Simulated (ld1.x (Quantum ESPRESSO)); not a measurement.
# Ta: TM pseudisation with PBEsol, fully relativistic reference atom.

Input for ld1.x (Quantum ESPRESSO) 7.5:

```
&input
   title='Ta', zed=73., rel=2, dft='PBESOL', iswitch=3,
   config='[Xe] 4f14 5d4 5f-2 6s1 6p0', rel_dist='average',
   nld=7, rlderiv=2.55, eminld=-7.0, emaxld=5.0, deld=0.02
 /
 &inputp
   pseudotype=2, tm=.true., lloc=2,
   nlcc=.true., new_core_ps=.true., rcore=0.95,
   file_pseudopw='Ta.UPF', file_wfcaegen='ae.wfc', file_wfcncgen='nc.wfc', file_beta='beta', file_chi='chi'
 /
4
5S  1  0   2.00   0.00  1.60  1.60  0.0
5P  2  1   6.00   0.00  1.30  1.30  0.0
5F  4  3  -2.00   0.30  1.90  1.90  0.0
5D  3  2   4.00   0.00  2.35  2.35  0.0
 &test
   configts(1)='5s2 5p6 5d4 6s1 6p0'
 /
```

Command:

```bash
ld1.x < Ta.in > Ta.out
```

The program printed (shortened: banner, matrices, multipoles, cross overlaps and the repeated all-electron block are left out):

```
Program LD1 v.7.5
     --------------------------- All-electron run ----------------------------

     Ta
     dirac relativistic calculation

     atomic number is 73.00
     dft =PBESOL   lsd =0 sic =0 latt =0  beta=0.20 tr2=1.0E-14
     Exchange-correlation= PBESOL
                           (   1   4  10   8   0   0   0)
     mesh =1273 r(mesh) = 100.43799 a.u. xmin = -7.00 dx = 0.01250
     1 Ry =  13.60569312 eV, c = 137.03599908

     n l j   nl                  e(Ry)          e(Ha)          e(eV)
     Spin orbit split results
     1 0 0.5 1S 1( 2.00)     -4942.9874     -2471.4937    -67252.7697
     2 0 0.5 2S 1( 2.00)      -848.6030      -424.3015    -11545.8319
     2 1 0.5 2P 1( 2.00)      -810.9967      -405.4984    -11034.1724
     2 1 1.5 2P 1( 4.00)      -717.6836      -358.8418     -9764.5826
     3 0 0.5 3S 1( 2.00)      -194.2760       -97.1380     -2643.2599
     3 1 0.5 3P 1( 2.00)      -177.5715       -88.7857     -2415.9833
     3 1 1.5 3P 1( 4.00)      -157.4854       -78.7427     -2142.6983
     4 0 0.5 4S 1( 2.00)       -39.4857       -19.7429      -537.2305
     4 1 0.5 4P 1( 2.00)       -32.6039       -16.3020      -443.5989
     4 1 1.5 4P 1( 4.00)       -27.9722       -13.9861      -380.5817
     3 2 1.5 3D 1( 4.00)      -129.2874       -64.6437     -1759.0449
     3 2 2.5 3D 1( 6.00)      -124.9115       -62.4558     -1699.5075
     5 0 0.5 5S 1( 2.00)        -5.2315        -2.6157       -71.1775
     5 1 0.5 5P 1( 2.00)        -3.2427        -1.6214       -44.1194
     5 1 1.5 5P 1( 4.00)        -2.6025        -1.3013       -35.4090
     4 2 1.5 4D 1( 4.00)       -16.6679        -8.3339      -226.7778
     4 2 2.5 4D 1( 6.00)       -15.8170        -7.9085      -215.2016
     4 3 2.5 4F 1( 6.00)        -1.7691        -0.8846       -24.0701
     4 3 3.5 4F 1( 8.00)        -1.6234        -0.8117       -22.0880
     5 2 1.5 5D 1( 1.60)        -0.2204        -0.1102        -2.9992
     5 2 2.5 5D 1( 2.40)        -0.1815        -0.0907        -2.4694
     6 0 0.5 6S 1( 1.00)        -0.3672        -0.1836        -4.9960
     6 1 0.5 6P 1( 0.00)        -0.1082        -0.0541        -1.4723
     6 1 1.5 6P 1( 0.00)        -0.0798        -0.0399        -1.0856
     Averaged results
     1 0     1S 1( 2.00)     -4942.9874     -2471.4937    -67252.7697
     2 0     2S 1( 2.00)      -848.6030      -424.3015    -11545.8319
     2 1     2P 1( 6.00)      -748.7880      -374.3940    -10187.7792
     3 0     3S 1( 2.00)      -194.2760       -97.1380     -2643.2599
     3 1     3P 1( 6.00)      -164.1808       -82.0904     -2233.7933
     4 0     4S 1( 2.00)       -39.4857       -19.7429      -537.2305
     4 1     4P 1( 6.00)       -29.5161       -14.7581      -401.5874
     3 2     3D 1(10.00)      -126.6619       -63.3309     -1723.3225
     5 0     5S 1( 2.00)        -5.2315        -2.6157       -71.1775
     5 1     5P 1( 6.00)        -2.8159        -1.4080       -38.3125
     4 2     4D 1(10.00)       -16.1574        -8.0787      -219.8321
     4 3     4F 1(14.00)        -1.6859        -0.8429       -22.9375
     5 2     5D 1( 4.00)        -0.1971        -0.0985        -2.6813
     6 0     6S 1( 1.00)        -0.3672        -0.1836        -4.9960
     6 1     6P 1( 0.00)        -0.0893        -0.0446        -1.2145

     final scf error:  8.9E-15 reached in  28 iterations

     Etot =  -31242.311294 Ry,  -15621.155647 Ha, -425073.299913 eV

     Ekin =   35076.778349 Ry,   17538.389174 Ha,  477243.881959 eV
     Encl =  -77948.299106 Ry,  -38974.149553 Ha,-1060540.637098 eV
     Eh   =   12254.612934 Ry,    6127.306467 Ha,  166732.502920 eV
     Exc  =    -625.403470 Ry,    -312.701735 Ha,   -8509.047693 eV

     normalization and overlap integrals

     s(1S/1S) =  1.000000  <r> =   0.0187  <r2> =    0.0005  r(max) =   0.0116
     s(2S/2S) =  1.000000  <r> =   0.0783  <r2> =    0.0073  r(max) =   0.0670
     s(2P/2P) =  1.000000  <r> =   0.0649  <r2> =    0.0052  r(max) =   0.0503
     s(2P/2P) =  1.000000  <r> =   0.0727  <r2> =    0.0064  r(max) =   0.0570
     s(3S/3S) =  1.000000  <r> =   0.2044  <r2> =    0.0479  r(max) =   0.1891
     s(3P/3P) =  1.000000  <r> =   0.1943  <r2> =    0.0440  r(max) =   0.1776
     s(3P/3P) =  1.000000  <r> =   0.2089  <r2> =    0.0506  r(max) =   0.1915
     s(4S/4S) =  1.000000  <r> =   0.4587  <r2> =    0.2379  r(max) =   0.4315
     s(4P/4P) =  1.000000  <r> =   0.4645  <r2> =    0.2459  r(max) =   0.4315
     s(4P/4P) =  1.000000  <r> =   0.4977  <r2> =    0.2820  r(max) =   0.4593
     s(3D/3D) =  1.000000  <r> =   0.1830  <r2> =    0.0393  r(max) =   0.1491
     s(3D/3D) =  1.000000  <r> =   0.1875  <r2> =    0.0412  r(max) =   0.1529
     s(5S/5S) =  1.000000  <r> =   1.1026  <r2> =    1.3684  r(max) =   0.9847
     s(5P/5P) =  1.000000  <r> =   1.2242  <r2> =    1.7035  r(max) =   1.0613
     s(5P/5P) =  1.000000  <r> =   1.3342  <r2> =    2.0268  r(max) =   1.1584
     s(4D/4D) =  1.000000  <r> =   0.5165  <r2> =    0.3097  r(max) =   0.4536
     s(4D/4D) =  1.000000  <r> =   0.5280  <r2> =    0.3235  r(max) =   0.4651
     s(4F/4F) =  1.000000  <r> =   0.6346  <r2> =    0.5133  r(max) =   0.4369
     s(4F/4F) =  1.000000  <r> =   0.6457  <r2> =    0.5330  r(max) =   0.4424
     s(5D/5D) =  1.000000  <r> =   2.3151  <r2> =    6.7316  r(max) =   1.5833
     s(5D/5D) =  1.000000  <r> =   2.4547  <r2> =    7.6314  r(max) =   1.6438
     s(6S/6S) =  1.000000  <r> =   3.3816  <r2> =   13.0893  r(max) =   2.8138
     s(6P/6P) =  1.000000  <r> =   4.7949  <r2> =   27.0824  r(max) =   3.7511
     s(6P/6P) =  1.000000  <r> =   5.3738  <r2> =   34.1170  r(max) =   4.1456

     ------------------------ End of All-electron run ------------------------

     --------------------- Generating NC pseudopotential ---------------------

      Generating local pot.: lloc=2, j= 1.50, matching radius rcloc =   2.3500

      Generating local pot.: lloc=2, j= 2.50, matching radius rcloc =   2.3500

      Computing core charge for nlcc:

       r > 0.96 : true rho core
      Core charge pseudized with two Bessel functions
      Integrated core pseudo-charge :  23.22

     Fully relativistic calculation: |psi|^2

     Wfc 5S LC norm =  0.99960230 SC norm =  0.00039765 missing  0.00000006

     Wfc 5P LC norm =  0.99967838 SC norm =  0.00032152 missing  0.00000009

     Wfc 5P LC norm =  0.99972696 SC norm =  0.00027251 missing  0.00000053

      Wfc   5S  rcut= 1.583  Using Troullier-Martins method

      Wfc   5P  rcut= 1.296  Using Troullier-Martins method

      Wfc   5P  rcut= 1.296  Using Troullier-Martins method

      Wfc   5F  rcut= 1.886  Using Troullier-Martins method

      Wfc   5F  rcut= 1.886  Using Troullier-Martins method

     ------------------- End of pseudopotential generation -------------------

     Computing logarithmic derivative in   2.56206
     Computing logarithmic derivative in   2.56206
     Computing the partial wave expansion
     R is outside the sphere for l=    0 j= 0.50
     R is outside the sphere for l=    1 j= 0.50
     R is outside the sphere for l=    1 j= 1.50
       no projector for channel:   2
       no projector for channel:   2
     R is outside the sphere for l=    3 j= 2.50
     R is outside the sphere for l=    3 j= 3.50

     ---------------------- Testing the pseudopotential ----------------------

     Ta
     dirac relativistic calculation

     atomic number is 73.00   valence charge is 13.00
     dft =PBESOL   lsd =0 sic =0 latt =0  beta=0.20 tr2=1.0E-14
     mesh =1273 r(mesh) = 100.43799 xmin = -7.00 dx = 0.01250

     n l  j  nl             e AE (Ry)       e PS (Ry)    De AE-PS (Ry)
     1 0 0.5 5S   1( 2.00)       -5.23145       -5.23145        0.00000
     2 1 0.5 5P   1( 2.00)       -3.24271       -3.24272        0.00000
     2 1 1.5 5P   1( 4.00)       -2.60251       -2.60257        0.00006
     3 2 1.5 5D   1( 1.60)       -0.22044       -0.19637       -0.02407  !
     3 2 2.5 5D   1( 2.40)       -0.18150       -0.19637        0.01487  !
     2 0 0.5 6S   1( 1.00)       -0.36720       -0.33105       -0.03614  !
     3 1 0.5 6P   1( 0.00)       -0.10821       -0.11079        0.00258
     3 1 1.5 6P   1( 0.00)       -0.07979       -0.07701       -0.00278

     eps = 2.4E-15  iter = 14

     Etot =  -31242.311294 Ry,  -15621.155647 Ha, -425073.299913 eV
     Etotps =  -184.814924 Ry,     -92.407462 Ha,   -2514.535140 eV

     Ekin =      35.051723 Ry,      17.525861 Ha,     476.902985 eV
     Encl =    -222.786088 Ry,    -111.393044 Ha,   -3031.159144 eV
     Ehrt =      90.823321 Ry,      45.411660 Ha,    1235.714232 eV
     Ecxc =     -86.657491 Ry,     -43.328745 Ha,   -1179.035227 eV
     (Ecc =     -68.045325 Ry,     -34.022663 Ha,    -925.803815 eV)
     Epseu=      -1.246389 Ry,      -0.623195 Ha,     -16.957986 eV

     ---------------------- End of pseudopotential test ----------------------
```

Note: ghost states, extra bound levels that the all-electron valence spectrum of the same l lacks: p3/2 at -627.3 eV, f5/2 at -168.5 eV, f7/2 at -119.1 eV. A true bound ghost makes a file unfit for plane-wave use. The potential misses its own reference levels by up to 0.5 eV. ld1.x takes every shell without a wave as core, so the model core holds the 6s electrons as well and exchange and correlation see them twice. This cancels in the reference configuration, but the file is broken for other ones, and its errors say nothing about a proper core correction.

Generation and configuration tests took about 2.1 s on one core of a shared server CPU.
